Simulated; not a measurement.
All-electron atom: U in [Rn] 5f3 6d1 7s2. All-electron calculation, non-relativistic Kohn-Sham, PBE, spin-unpolarised, spherical densities, point nucleus; relativity is left out, which matters for an element this heavy. Program: a radial shooting solver on a logarithmic mesh with Libxc functionals.

X-ray form factor f0, the Fourier transform of the density (f0(0) = 92):

sin(theta)/lambda (1/angstrom)  f0 (electrons)
0.05                                    90.063
0.1                                     85.871
0.15                                    81.272
0.2                                     76.685
0.25                                    72.233
0.3                                     68.073
0.4                                     60.859
0.5                                     54.821
0.6                                     49.567
0.8                                     41.001
1                                       34.634
1.25                                    28.471
1.5                                     23.435
2                                       16.648

The calculation behind this took 0.19 s of wall time on one thread (processor not recorded).
